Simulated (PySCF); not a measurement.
Structure problem from calculated spectra and properties.

Formula: C6H5N.

| Property | Result |
| --- | --- |
| Triplet | lowest triplet excitation (Tamm–Dancoff): 3.02 eV [TDA PBE0/def2-SVPD] |
| 13C NMR | chemical shifts (computed TMS as zero) by class: 163.9 (1 C), 113.2 (1 C), 111.8 (1 C), 84.3 (1 C), 73.8 (1 C), 24.0 (1 C) ppm [GIAO PBE0/pcSseg-1] |
| UV, first state | lowest singlet excitation: 4.60 eV (270 nm, f = 0.000) [TDDFT PBE0/def2-SVPD] |
| Polarisability | 88.6 au [PBE0/def2-SVPD] |
| Dipole | 6.20 D [PBE0/def2-SVPD] |
| NMR, other nuclei | isotropic shieldings of nuclei other than C and H, by class: -48 (1 N) ppm [GIAO PBE0/pcSseg-1] |
| Rotational structure | rotational constants A, B, C: 30.350, 0.845, 0.826 GHz [GFN2-xTB] |
| 1H NMR | chemical shifts (computed TMS as zero) by class: 7.08 (1 H), 5.82 (1 H), 2.12 (3 H) ppm [GIAO PBE0/pcSseg-1] |

Gas-phase values; electronic properties from PySCF, density fitting. Levels stand in brackets. Isolated species at its GFN2-xTB geometry, gas phase. NMR classes are plain means over equivalent atoms (diastereotopic ones count apart unless rotation or inversion swaps them), as if these changed places fast.

Question: Give a SMILES that accounts for the data.

Answer: Numbering: `[CH3:1]/[CH:2]=[CH:3]/[C:4]#[C:5][C:6]#[N:7]`. Its formula, C6H5N, gives 5 degrees of unsaturation: 0 rings and 5 π bonds in the structure found. 6 carbons fall into 6 classes; from least to most shielded: alkene CH carbon [C2] (163.9 ppm), alkene CH carbon [C3] (113.2 ppm), nitrile carbon [C6] (111.8 ppm), alkyne carbon [C4] (84.3 ppm), alkyne carbon [C5] (73.8 ppm), allylic carbon [C1] (24.0 ppm). Hydrogen classes from least to most shielded: 1 H on an alkene CH carbon, C2 (7.08 ppm), 1 H on an alkene CH carbon, C3 (5.82 ppm), 3 H on an allylic carbon, C1 (2.12 ppm). The other shieldings belong to: -48 ppm, nitrile nitrogen [N7]. The optimised geometry has point group Cs and is an asymmetric top. Structure: `C/C=C/C#CC#N`. Computed isomers that give other values at the same levels: `[H]/N=C1/C=C(C#C)C1` (13C chemical shifts (computed TMS as zero) by class: 170.9 (1 C), 154.1 (1 C), 148.9 (1 C), 109.8 (1 C), 81.6 (1 C), 49.6 (1 C) ppm); `CC#C/C=C/C#N` (rotational constant A: 32.721 GHz; this holds for the one conformer computed); `CC(C#N)=C1C=C1` (13C chemical shifts (computed TMS as zero) by class: 145.9 (1 C), 143.9 (1 C), 131.8 (1 C), 124.7 (1 C), 66.1 (1 C), 20.2 (1 C) ppm). The assignments are read from this structure; whether some other isomer fits the data as well wasn't checked.

Cost: 5 timed runs behind this (inputs of 12 atoms) took 22 to 52 s of wall time each (median 30 s), on one thread of various AMD EPYC, Arm Neoverse and Intel Xeon processors (where recorded). Among them: PBE0/pcSseg-1 NMR shielding (3 runs), 22 to 52 s each; TDDFT PBE0/def2-SVPD, 43 s. This isn't a like-for-like benchmark. Some hosts were shared, so the times are rough.
